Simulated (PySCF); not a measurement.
PySCF was given this input for 1,4-dioxane in a twist-boat conformation (not the more stable chair):
```python
from pyscf import gto, scf, dft

mol = gto.Mole()
mol.atom = '''
    C     1.24760208    0.54566382   -0.00331419
    C     0.93082228   -0.85695853    0.50345098
    O    -0.15991025   -1.43150908   -0.19448444
    C    -1.07917808   -0.47111564   -0.68388278
    C    -1.09924628    0.78241036    0.18374599
    O     0.15991025    1.43150908    0.19448444
    H     2.09693148    0.96680557    0.53998539
    H     1.50161800    0.49859197   -1.07264938
    H     1.78470278   -1.52148733    0.35118538
    H     0.70520466   -0.81394478    1.57930603
    H    -0.81802512   -0.19601868   -1.71651940
    H    -2.06088120   -0.95084892   -0.68707632
    H    -1.82075306    1.50553068   -0.20409445
    H    -1.38879754    0.51137149    1.20986274
'''
mol.basis = 'def2-tzvp'
mol.verbose = 3
mol.build()

mf = dft.RKS(mol)
mf.xc = 'm062x'
mf = mf.density_fit(auxbasis='def2-universal-jkfit')
mf.kernel()
```

Task: What HOMO energy does DF-M062X/def2-TZVP in PySCF give?

Result: -8.69 eV

Task: Predict the total energy from DF-M062X/def2-TZVP.

Result: -615.280608 Ry

Task: What is the computed nuclear repulsion energy (DF-M062X/def2-TZVP)?

Result: 264.9418 Eh

Task: Predict the dipole moment from DF-M062X/def2-TZVP.

Result: 0.00 D

Task: What Mulliken (on the basis functions themselves) charges in atom order does DF-M062X/def2-TZVP give?

Result: C1 -0.10, C2 -0.10, O3 -0.31, C4 -0.10, C5 -0.10, O6 -0.31, H7 0.13, H8 0.13, H9 0.13, H10 0.13, H11 0.13, H12 0.13, H13 0.13, H14 0.13

Task: Predict the number of basis functions from DF-M062X/def2-TZVP.

Result: 234

Task: Roughly what does it cost on one core?

Result: about 40 core-seconds (a rough figure).
